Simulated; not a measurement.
Geometry optimisation, RKS PBE-D4/def2-SVP.

Input:

```yaml
crystal:
  periodic: [false, false, false]
  atoms:
    - { symbol: Ga, position_ang: [0.138537, -0.434374, -0.559602] }
    - { symbol: Cl, position_ang: [-0.308977, -0.072495, 2.825719] }
    - { symbol: H, position_ang: [1.533532, 0.25471, -0.803031] }
    - { symbol: C, position_ang: [-1.724598, -0.027252, -0.998244] }
    - { symbol: H, position_ang: [-2.397148, -0.788393, -0.560003] }
    - { symbol: H, position_ang: [-2.004929, 0.972538, -0.611382] }
    - { symbol: H, position_ang: [-1.862366, -0.019534, -2.098732] }
    - { symbol: F, position_ang: [0.344805, -1.958588, 0.271986] }
    - { symbol: H, position_ang: [-0.034557, -1.238112, 2.22229] }
basis:
  gaussian: { orbitals: def2-SVP }
hamiltonian:
  xc: pbe
  dispersion: d4
relax:
  f_tol: 0.03
  max_steps: 50
```

Launched with:

```bash
$ dft run input.yaml --threads 2 --pin off --max-ram 3072MiB --backend cpu --events-out ev --progress --plain --runs-dir out
```

Task: Where does it end, and by what steps?

Result: The forces met the threshold. After 14 steps the energy has fallen by 0.587 eV; H9 moved furthest, 0.92 Å. Parted: Cl2–H9 (1.34 → 1.98 Å). Joined: Ga1–Cl2 (3.43 → 2.29 Å), F8–H9 (2.11 → 0.99 Å).

```tsv
step	energy less start (eV)	largest force component (eV/Å)	accepted
0	0.0000	1.291	yes
1	-0.1270	0.874	yes
2	-0.2116	0.573	yes
3	-0.2491	0.851	yes
4	-0.2770	0.440	yes
5	-0.3038	0.295	yes
6	-0.3742	0.912	yes
7	-0.3999	1.709	yes
8	-0.5071	0.459	yes
9	-0.5510	0.411	yes
10	-0.5830	0.161	yes
11	-0.5847	0.175	yes
12	-0.5861	0.092	yes
13	-0.5870	0.040	yes
14	-0.5872	0.011	yes
```

```xyz
9
Properties=species:S:1:pos:R:3
Ga 0.011 0.000 -0.027
Cl -0.172 0.053 2.255
H 1.473 0.352 -0.471
C -1.743 0.023 -0.900
H -2.467 -0.575 -0.312
H -2.115 1.066 -0.954
H -1.683 -0.380 -1.930
F 0.247 -2.119 0.564
H 0.134 -1.732 1.464
```

Time of the run: 32 s on 2 threads of Arm Neoverse V1, with other jobs on the host, peak memory 0.15 GiB.
